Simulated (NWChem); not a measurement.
|  | SMILES | formula | geometry optimised at |
|---|---|---|---|
| A | [SH][Mg][SeH] | MgH2SeS | PBE0/def2-SVP |
| B | [OH][TiH]([OH])[OH] | TiH4O3 | PBE0/def2-SVP |
| C | [SH][Be][SeH] | BeH2SeS | PBE0/def2-SVP |
| D | S[Se][SeH] | H2Se2S | PBE0/def2-SVP |

Rank by vertical ionisation energy (ΔSCF), lowest first, as NWChem gives it at PBE/def2-SVP. Flexible species stand in one conformer each, which need not be the lowest.

A (8.55 eV), D (8.86 eV), C (9.28 eV), B (9.83 eV)
